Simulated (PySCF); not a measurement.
GaBr3, SMILES [Br][Ga]([Br])[Br]. Atoms are numbered in the order given.

```xyz
4

Ga     0.0000     0.0000     0.0000
Br     2.2641     0.0000     0.0000
Br    -1.1320    -1.9607     0.0000
Br    -1.1320     1.9607     0.0000
```
Charge 0, spin multiplicity 1.

Geometry: PBE0-D3(BJ)/def2-SVP. The isomer is the one that the SMILES or the coordinates give; other isomers of the formula were not compared.

Level of theory: r2SCAN/def2-TZVP (PySCF).

ESP charges are fitted to the potential on shells at 1.4 to 2.0 van der Waals radii. Atomic charges (e):

| atom | meta-Löwdin | Löwdin | IAO | ESP fit |
|---|---|---|---|---|
| Ga1 | 0.59 | -0.71 | 0.58 | 0.38 |
| Br2 | -0.20 | 0.24 | -0.19 | -0.13 |
| Br3 | -0.20 | 0.24 | -0.19 | -0.13 |
| Br4 | -0.20 | 0.24 | -0.19 | -0.13 |
